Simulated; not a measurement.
Exchange energies: the exact (Fock) value of the Kohn-Sham orbitals and density-functional approximations, as 100 (|E| - |E exact|)/|E exact|, negative where the magnitude is too small. Species: Cn [Rn] 5f14 6d10 7s2; Ra2+ [Rn]. Method: non-relativistic Kohn-Sham, PBE, spin-polarised, spherical densities, point nucleus; computed with a radial shooting solver on a logarithmic mesh with Libxc functionals. Every spin shell is full or empty, so the densities are truly spherical. Functionals are evaluated on that one density, not self-consistently.

functional             Cn      Ra2+
exact (hartree)  -595.266  -401.108
LDA                 -3.28     -3.69
B88                 +0.02     +0.02
revPBE              -0.29     -0.31
PW91                +0.01     0.00
PW86                -0.52     -0.47
OPTX                +2.25     +1.95
AM05                -3.14     -3.51
EV93                -0.62     -0.59
APBE                +0.15     +0.18
revTPSS             -0.90     -0.94
MS2                 -0.71     -0.71
Tao-Mo              -0.84     -0.87
TASK                -1.62     -1.78

Of two timed runs behind this, the shorter took 0.27 s of wall time and the longer 0.32 s, on one thread (processor not recorded).
